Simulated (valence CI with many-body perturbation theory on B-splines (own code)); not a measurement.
**Hyperfine factors and g values of Sg XXXIV**

Computed by valence CI with perturbative core correlation (CI+MBPT): five valence electrons over a frozen Dirac-Fock core [Xe] 4f14, a basis of 7 s, 7 p, 8 d, 6 f, 4 g, 1 h functions for each j, with the one-electron correlation potential Σ1, the two-electron term Σ2, the three-electron term Σ3, Breit, model QED; selected CI, second order for the rest, scaled by the run's own slope (own B-spline code, finite nucleus).

No measured spectrum was set against this ion. As an estimate, large intervals hold to a few tenths of a per cent, small ones and those within an open d or f shell to about a per cent. Excitations out of the core, of the other parity, are not computed and may begin above about 114 eV (a cautious bound); beyond it only levels of the ground parity were kept, without lifetimes.

A/g_I is the dipole constant over the nuclear g factor μ/I (μ in nuclear magnetons, uniformly magnetised nucleus), B/Q the quadrupole constant per barn. Both hold the static response of the core; the bare values leave it out. Large factors of s and p1/2 electrons are usually good to 5 to 10 %; those of open d and f shells near neutrality can be off by tens of per cent, and small factors of p3/2, d and f electrons come from cancelling terms and can be off by a factor of two or in sign, in half-filled shells by more. B is blank for J = 1/2, where it vanishes, and for nearly pure S terms. Energies count from the lowest level.

Levels are named by their leading jj configuration (3d3/2^4 stands for four electrons in 3d with j = 3/2), which in mixed levels can hold well under half, so a name can repeat and another be missing. Letters in brackets count levels of one name in rising energy.

```tsv
Level	E (cm⁻¹)	g	A/g_I (MHz)	A/g_I bare	B/Q (MHz/b)	B/Q bare
(5d3/2^4 5d5/2) J=5/2	0	1.257	6390	9420	21200	18800
(5d3/2^3 5d5/2^2) J=5/2 [a]	190090	1.337	1660	4960	6550	5600
(5d3/2^3 5d5/2^2) J=7/2 [a]	217260	1.175	8670	10700	26700	24400
(5d3/2^3 5d5/2^2) J=3/2 [a]	220870	1.138	12300	14600	19800	18000
(5d3/2^3 5d5/2^2) J=11/2	224200	1.101	12900	14600	-4610	-4990
(5d3/2^3 5d5/2^2) J=9/2	234300	1.136	11000	12900	24600	22300
(5d3/2^3 5d5/2^2) J=5/2 [b]	242140	1.127	11600	13500	-1960	-1630
(5d3/2^3 5d5/2^2) J=1/2	250830	1.740	-15000	-8380		
(5d3/2^3 5d5/2^2) J=7/2 [b]	251860	1.064	14800	16300	-29600	-27100
(5d3/2^3 5d5/2^2) J=3/2 [b]	292740	0.805	26500	26100	-27500	-25200
(5d3/2^2 5d5/2^3) J=5/2 [a]	404830	1.339	49.2	2970	1000	922
(5d3/2^2 5d5/2^3) J=7/2 [a]	425970	1.215	6880	9200	-514	-472
(5d3/2^2 5d5/2^3) J=11/2	430560	1.098	12600	14200	202	204
(5d3/2^2 5d5/2^3) J=9/2 [a]	433410	1.148	10200	12100	-1840	-1700
(5d3/2^2 5d5/2^3) J=1/2 [a]	440900	0.437	46100	43700		
(5d3/2^2 5d5/2^3) J=13/2	445410	1.074	13900	15400	-37.9	-10.9
(5d3/2^2 5d5/2^3) J=3/2 [a]	446900	1.166	9660	11800	-8.58	-83.6
(5d3/2^2 5d5/2^3) J=5/2 [b]	448460	1.020	16400	17500	-2050	-1790
(5d3/2^2 5d5/2^3) J=9/2 [b]	463880	1.110	12100	13800	559	526
(5d3/2^2 5d5/2^3) J=7/2 [b]	467790	0.989	18100	19000	-717	-612
(5d3/2^2 5d5/2^3) J=5/2 [c]	470370	1.057	14700	16000	1560	1340
(5d3/2^2 5d5/2^3) J=3/2 [b]	471060	0.869	23800	23900	1770	1690
(5d3/2^2 5d5/2^3) J=1/2 [b]	484950	1.750	-18500	-12400		
(5d3/2^2 5d5/2^3) J=7/2 [c]	487900	1.035	16000	17200	390	324
(5d3/2^2 5d5/2^3) J=9/2 [c]	507120	1.106	12300	13900	4990	4700
(5d3/2^2 5d5/2^3) J=3/2 [c]	537030	1.186	8500	10700	-4140	-3830
(5d3/2^2 5d5/2^3) J=5/2 [d]	548450	1.184	8540	10700	3790	3580
(5d3/2 5d5/2^4) J=5/2 [a]	646400	1.258	3550	5830	-7910	-6910
(5d3/2 5d5/2^4) J=7/2 [a]	668520	1.188	8300	10500	-28600	-26200
(5d3/2 5d5/2^4) J=3/2 [a]	673610	1.022	14900	15500	-20400	-18600
(5d3/2 5d5/2^4) J=11/2	675740	1.078	13400	14800	4370	4800
(5d3/2 5d5/2^4) J=9/2	688340	1.121	11400	13000	-28100	-25600
(5d3/2 5d5/2^4) J=5/2 [b]	698090	1.114	11700	13300	4170	3750
(5d3/2 5d5/2^4) J=7/2 [b]	705080	1.025	15900	16800	32400	29700
(5d3/2 5d5/2^4) J=1/2	717270	1.397	-7910	-6020		
(5d3/2 5d5/2^4) J=3/2 [b]	756420	0.856	25500	25700	30600	28100
(5d5/2^5) J=5/2	906960	1.165	8420	10200	-26600	-23900
(5d3/2^4 6s) J=1/2	1774100	2.132	1380000	1310000
```

The run behind this took 12 min on one thread of Intel Xeon at 2.3 GHz. The host was shared with other jobs, which can slow a run.
